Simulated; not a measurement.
The same path of BCl2F + H2 (6 atoms, charge 0, multiplicity 1) was run 3 times with different band settings. Lost on the way: B1–Cl2, H5–H6. Made: B1–H5, Cl2–H6.

Computed with RKS B3LYP-D4/def2-SVP.

Relaxed end points:

```xyz
6
Properties=species:S:1:pos:R:3
B -0.035 0.503 0.129
Cl 0.007 1.034 1.797
F 1.086 0.146 -0.456
Cl -1.527 0.449 -0.784
H -0.242 -2.475 0.520
H -0.118 -2.306 1.250
```

```xyz
6
Properties=species:S:1:pos:R:3
B -0.098 -0.378 -0.616
Cl -0.047 -0.095 2.543
F 1.079 0.195 -0.740
Cl -1.542 0.561 -0.953
H -0.174 -1.546 -0.349
H -0.046 -1.385 2.572
```

Common settings: optimiser quadratic models (default); start path through a guess of the saddle point; force threshold 0.05 eV/Å; iteration limit 60; end points relaxed.

| run | movable images | climbing image | spring |
| --- | --- | --- | --- |
| 1 | 5 | yes | 5.0 eV/Å² |
| 2 | 5 | yes | 0.1 eV/Å² |
| 3 | 2 | no | 5.0 eV/Å² |

(1) What does each run give, and how far can it be trusted?

Answers

(1) Run 1: converged after 45 iterations, highest image 1.629 eV above the first end. A vibrational analysis at the climbing image gives one clearly imaginary mode, 946i cm⁻¹: a first-order saddle point.
Run 2: converged after 24 iterations, highest image 1.629 eV above the first end. Another band between the same ends (5 images) ends at a top of the same energy, where a vibrational analysis finds 1 clearly imaginary mode.
Run 3: converged after 12 iterations, highest image 0.844 eV above the first end. No image climbed, so the highest image needn't sit at the top of the path. A band with more images between the same ends climbed to 1.63 eV, so this one has probably stepped over the top. So few images can step over the top or miss a turn of the path.
The orbitals stay closed-shell, which can raise the energy where a bond breaks towards radicals; this wasn't checked here.

Wall-clock times: B3LYP-D4/def2-SVP relaxation (2 runs, 6 atoms), 15 to 22 s each; B3LYP-D4/def2-SVP vibrational analysis, 44 s; B3LYP-D4/def2-SVP path search (3 runs, 6 atoms), 51 s to 6.6 min each. They ran on one thread of Arm Neoverse V2. Launch command: `dft run input.yaml --threads 1 --pin off --max-ram 2048MiB --backend cpu --events-out ev --progress --plain --runs-dir out`. The times give a sense of scale, and aren't a controlled comparison. The hosts were shared, so the times are rough. The program was a development build.
